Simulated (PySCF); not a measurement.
# Magnetic susceptibility: SMILES OP(C1=CC=CC(C)=C1)(=O)O, C₇H₉O₃P

Geometry (Å), atoms numbered from 1 in this order:
```xyz
20

C    -2.8174   -1.1320   -0.4135
C    -1.6506   -0.2246   -0.1715
C    -1.8398    1.1289    0.0835
C    -0.7655    1.9701    0.3231
C     0.5240    1.4706    0.3120
C     0.7183    0.1224    0.0600
P     2.3829   -0.5717    0.0287
O     2.5358   -2.0128   -0.2007
O     3.0700   -0.0975    1.4117
O     3.1350    0.3387   -1.0545
C    -0.3527   -0.7193   -0.1784
H    -2.5335   -1.9622   -1.0552
H    -3.6416   -0.5917   -0.8732
H    -3.1703   -1.5432    0.5326
H    -2.8436    1.5295    0.0923
H    -0.9383    3.0183    0.5181
H     1.3772    2.1058    0.4917
H     3.1804   -0.8584    1.9810
H     3.7790   -0.1969   -1.5194
H    -0.1545   -1.7634   -0.3713
```

The calculation used GIAO wB97X-D/pcSseg-1 magnetisability, rotational g tensor and spin-rotation constants, non-relativistic, gas phase (PySCF). Geometry: GFN2-xTB.

(1) How diamagnetic is it, and how anisotropic?

(2) Split it along the inertial axes a, b, c into diamagnetic and paramagnetic parts about the centre of mass, with the quadrupole moment.

(3) And the rotational g tensor?

Answers

(1) Isotropic -1718 × 10⁻³⁰ J/T², or -103.5 × 10⁻⁶ cm³/mol; principal values -2420, -1420, -1316 × 10⁻³⁰ J/T², anisotropy 1056 × 10⁻³⁰ J/T² (root of half the summed squared differences of the principal values). The susceptibility is in cgs units.

(2) 
```csv
axis,χ (10⁻⁶ cm³/mol),diamagnetic (10⁻⁶ cm³/mol),paramagnetic (10⁻⁶ cm³/mol),summed x² of all electrons (Å²),quadrupole Θ (D Å)
a,-82.0,-764.1,682.1,422.9,+10.22
b,-82.7,-1995.7,1913.0,132.6,-8.79
c,-145.7,-2356.8,2211.1,47.5,-1.43
```
Anisotropies 2χaa − χbb − χcc = +64.5 and 2χbb − χaa − χcc = +62.2 × 10⁻⁶ cm³/mol. Θ is traceless in Buckingham's convention.

(3) 
| axis | rotational constant (GHz) | g | nuclear part | electronic part |
| --- | --- | --- | --- | --- |
| a | 1.9178 | -0.0399 | 0.5747 | -0.6146 |
| b | 0.6274 | -0.0095 | 0.5543 | -0.5638 |
| c | 0.5306 | +0.0065 | 0.5577 | -0.5511 |

Asymmetric top; isotopes 12C, 1H, 16O, 31P; no vibrational averaging.

The PySCF run behind this (20 atoms in its input) took 79 s on one thread of Arm Neoverse V2, with a peak memory of 1.2 GiB. The host was shared, so the time is rough.
